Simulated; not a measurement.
All-electron atom: Tc3+ in [Ar] 3d10 4s1 4p6 4d4 5d1 (not the ground configuration).

Calculated with a radial shooting solver on a logarithmic mesh with Libxc functionals: scalar-relativistic Kohn-Sham, LDA (Slater exchange, Perdew-Wang correlation), spin-polarised, spherical densities, finite nucleus; open shells are filled with parallel spins first (spin-orbit coupling, left out, can overturn this in heavy ions); Fermi nuclear charge, rms radius 4.4112 fm.

Energy parts (eV):
| part | energy |
|---|---|
| total | -116356.064 |
| kinetic | 120110.490 |
| electron-nucleus | -278909.671 |
| Hartree | 45778.717 |
| exchange-correlation | -3335.599 |

Orbitals (lengths in bohr, moments of r in powers of bohr; <r^-3> diverges for s and p1/2):
1s up: occ. 1; eigenvalue (eV) -20883.99; <r^2> 0.001590
1s down: occ. 1; eigenvalue (eV) -20883.70; <r^2> 0.001590
2s up: occ. 1; eigenvalue (eV) -3017.788; <r^2> 0.02644
2s down: occ. 1; eigenvalue (eV) -3016.888; <r^2> 0.02643
2p up: occ. 3; eigenvalue (eV) -2707.491; <r^-3> 2766; <r^2> 0.02079
2p down: occ. 3; eigenvalue (eV) -2706.744; <r^-3> 2766; <r^2> 0.02078
3s up: occ. 1; eigenvalue (eV) -560.8275; <r^2> 0.1983
3s down: occ. 1; eigenvalue (eV) -560.0010; <r^2> 0.1980
3p up: occ. 3; eigenvalue (eV) -458.9851; <r^-3> 468.3; <r^2> 0.2021
3p down: occ. 3; eigenvalue (eV) -458.0972; <r^-3> 468.5; <r^2> 0.2017
3d up: occ. 5; eigenvalue (eV) -293.6495; <r^-3> 62.74; <r^2> 0.1911
3d down: occ. 5; eigenvalue (eV) -292.5684; <r^-3> 62.82; <r^2> 0.1903
4s up: occ. 1; eigenvalue (eV) -115.2999; <r^2> 1.218
4s down: occ. 0; eigenvalue (eV) -110.8598; <r^2> 1.217
4p up: occ. 3; eigenvalue (eV) -86.5363; <r^-3> 76.10; <r^2> 1.463
4p down: occ. 3; eigenvalue (eV) -82.0747; <r^-3> 76.31; <r^2> 1.470
4d up: occ. 4; eigenvalue (eV) -44.7058; <r^-3> 6.829; <r^2> 2.353
4d down: occ. 0; eigenvalue (eV) -40.5460; <r^-3> 6.627; <r^2> 2.449
5d up: occ. 1; eigenvalue (eV) -16.3247; <r^-3> 1.139; <r^2> 16.08
5d down: occ. 0; eigenvalue (eV) -14.7170; <r^-3> 1.035; <r^2> 17.84

The highest occupied level is 5d up at -16.325 eV. The configuration is held as typed, so some empty levels lie below it. The density falls to 0.001 e/bohr^3 at r = 4.50 bohr. Summed over all electrons, <r^2> = 39.20 bohr^2, which gives a Langevin (diamagnetic) susceptibility term of -31 x 10^-6 cm^3/mol. The spin density at the nucleus is 161.3 e/bohr^3 (1s 0.6, 2s -0.9, 3s -0.2, 4s 161.8).

Time and hardware: the run behind this took 0.16 s (wall time) on one thread (processor not recorded).
